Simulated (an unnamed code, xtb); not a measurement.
## Relative energy of two structures of CH3GeO

We compare I, `[CH2][O][GeH]`, a doublet, with II, a doublet given by its coordinates. Both are isolated molecules in the gas phase, relaxed with B3LYP-D3(BJ)/def2-SVP; the shapes shown needn't be the lowest conformers.

I (Å):

```yaml
atoms:
  - { symbol: C, position_ang: [0.2809, -0.7777, -0.3443] }
  - { symbol: Ge, position_ang: [-1.3511, -2.1945, 1.5765] }
  - { symbol: O, position_ang: [-0.8791, -1.0282, 0.1591] }
  - { symbol: H, position_ang: [1.1879, -1.2662, 0.0426] }
  - { symbol: H, position_ang: [0.3385, -0.0611, -1.1720] }
  - { symbol: H, position_ang: [-2.8877, -1.7818, 1.3961] }
```

II (Å):

```yaml
atoms:
  - { symbol: C, position_ang: [0.1189, -1.1389, -0.1432] }
  - { symbol: Ge, position_ang: [-1.3783, -0.9806, 1.6931] }
  - { symbol: O, position_ang: [-0.4964, -0.0388, 0.1727] }
  - { symbol: H, position_ang: [1.2120, -1.2117, -0.0169] }
  - { symbol: H, position_ang: [-0.3904, -1.9094, -0.7495] }
  - { symbol: H, position_ang: [-2.3734, -1.7917, 0.7139] }
```

Close contacts (Å): C1–Ge2 2.37, C1–O3 1.30, Ge2–O3 1.99, C1–H4 1.10, C1–H5 1.10, Ge2–H6 1.61.

Energies in hartree; the thermal terms are from B3LYP-D3(BJ)/def2-SVP harmonic frequencies (ideal gas, rigid rotor, one conformer each, 298.15 K, 1 atm) and include the zero-point energy:

```
                               I            II
E, CCSD(T)/def2-SVP  −2189.977512  −2189.970795
    E, MP2/def2-SVP  −2189.933100  −2189.930270
  E, MP2/def2-TZVPP  −2190.436119  −2190.438699
  zero-point energy      0.033694      0.033940
       H(298 K) − E      0.039369      0.039462
       G(298 K) − E      0.005631      0.005953
```

Q: Correct the CCSD(T) difference for the basis set by the MP2 change, then work out ΔE, ΔE₀, ΔH and ΔG for I → II in kJ/mol (1 Eh = 2625.50 kJ/mol) and the equilibrium ratio [II]/[I].

A: 1. Differences II − I: CCSD(T) +0.006717, MP2 in the small set +0.002830, MP2 in the large set −0.002580 Eh.
2. ΔE = +0.006717 + (−0.002580 − (+0.002830)) = +0.001307 Eh = +3.43 kJ/mol.
3. ΔE₀ = ΔE + ΔZPE = +0.001307 + (+0.000246) Eh = +4.08 kJ/mol.
4. ΔH = ΔE + (+0.000093) Eh = +3.68 kJ/mol.
5. ΔG = ΔE + (+0.000322) Eh = +4.28 kJ/mol, so ΔS = (ΔH − ΔG)/T = −2.0 J/(mol K).
6. kT = 0.9442 mEh, so K = [II]/[I] = exp(−ΔG/kT) = exp(−1.73) ≈ 0.18.

Structure I is favoured at this temperature. An error of 4 kJ/mol in ΔG would change K by a factor of 5. The basis-set step is large, which makes the value less sure. Large T1 diagnostics make the coupled-cluster value less sure. Mirror images and further conformers aren't counted.

Other levels gave ΔE = +15.4 (GFN2-xTB); +30.8 (HF/STO-3G, GFN2-xTB geometries); +23.6 (r2SCAN-D4/def2-SVP, GFN2-xTB geometries); +25.2 (B3LYP-D3(BJ)/def2-SVP); +29.6 (HF/def2-SVP); +7.4 (MP2/def2-SVP); +17.6 (CCSD(T)/def2-SVP) kJ/mol. Open shells are spin-unrestricted. The correlated steps freeze 11 core orbitals; the filled d shell of Ge is correlated, in a basis made for valence electrons. Programs: unnamed code, xtb 6.7.1.

Wall times with 6 atoms in the input: unnamed code (12 runs), 1.6 s to 4.1 min each. They ran on one thread of AMD EPYC (Zen 3). Each time covers all that its run computed. The hosts were shared, so the times are rough. The unnamed code was a development build.
